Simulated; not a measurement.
Basis sets compared for GeHMe2(NHMe) (C₃H₁₁GeN). The state is a singlet with charge 0. Geometry PBE0-D4/def2-SVP. The program on 4 threads of Arm Neoverse V1 on a shared host; times are rough, and most runs start from earlier orbitals.

Cartesian coordinates in Å:
```
C -0.7898 -0.1323 -2.1473
C -0.6864 1.7525 0.4491
C 1.1344 -1.2680 1.6598
Ge 0.2117 0.3169 -0.5380
N 0.3844 -1.2391 0.4287
H 1.6553 0.7637 -0.8674
H -0.8516 0.7358 -2.8200
H -1.8156 -0.4380 -1.8905
H -0.3018 -0.9586 -2.6837
H -0.7048 2.6784 -0.1463
H -0.1634 1.9631 1.3940
H -1.7242 1.4706 0.6836
H -0.4609 -1.7996 0.4727
H 1.3790 -2.3044 1.9505
H 2.0971 -0.7475 1.5228
H 0.6367 -0.7935 2.5321
```

Binding counts from free atoms (C triplet, Ge triplet, N quartet, H doublet) in the same basis, without a counterpoise term.

```tsv
level	functions	energy (Eh)	HOMO (eV)	LUMO (eV)	binding per atom (eV)	wall time
HF/STO-3G	49	-2224.1678	-7.29	12.46	3.55	0.2 s
PBE-D4/def2-SVP	143	-2251.7589	-4.68	0.72	3.76	1.6 s
PBE0-D4/def2-SVP	143	-2251.8503	-6.11	1.57	3.73	2 s
```

(1) Estimate the rows for HF/def2-TZVP, PBE-D4/def2-TZVP (with forces), PBE0-D4/def2-TZVP.

## Answers

(1) 
```json
{"level": "HF/def2-TZVP", "functions": "238", "energy (Eh)": "-2249.9018", "HOMO (eV)": "-9.64", "LUMO (eV)": "3.45", "binding per atom (eV)": "2.73", "wall time": "2.4 s"}
{"level": "PBE-D4/def2-TZVP (with forces)", "functions": "238", "energy (Eh)": "-2252.2212", "HOMO (eV)": "-4.89", "LUMO (eV)": "0.18", "binding per atom (eV)": "3.75", "wall time": "3.1 s"}
{"level": "PBE0-D4/def2-TZVP", "functions": "238", "energy (Eh)": "-2252.3057", "HOMO (eV)": "-6.26", "LUMO (eV)": "0.97", "binding per atom (eV)": "3.71", "wall time": "4 s"}
```
